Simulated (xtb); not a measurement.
Intended: BF, charge -1, doublet, geometry from GFN2-xTB (the spin is typed, not shown lowest), GFN2-xTB with ALPB(water) (xtb).

Here is a job for xtb.
```
$ xtb mol.xyz --gfn 2 --chrg -1 --uhf 1 --alpb water --json

# file mol.xyz
2

B    -0.00000000   -0.00000000   -1.05967647
F     0.00000000    0.00000000
```

Output, abridged:

```
########################################################################
[ERROR] Program stopped due to fatal error
-2- reading geometry input 'mol.xyz' failed
-1- Error: Could not parse coordinates from xyz file
 --> mol.xyz:4:31
  |
4 | F     0.00000000    0.00000000
  |                               ^ expected real value
  |
########################################################################
```

Problem. What went wrong, and how is it mended?

Solution. The z coordinate of atom 2 was lost. The program stops before any SCF cycle: `-1- Error: Could not parse coordinates from xyz file`. Mend: give three coordinates.
```diff
-F     0.00000000    0.00000000
+F      0.00000000     0.00000000     0.58870915
```
The mended run converges to -6.03611 Eh.
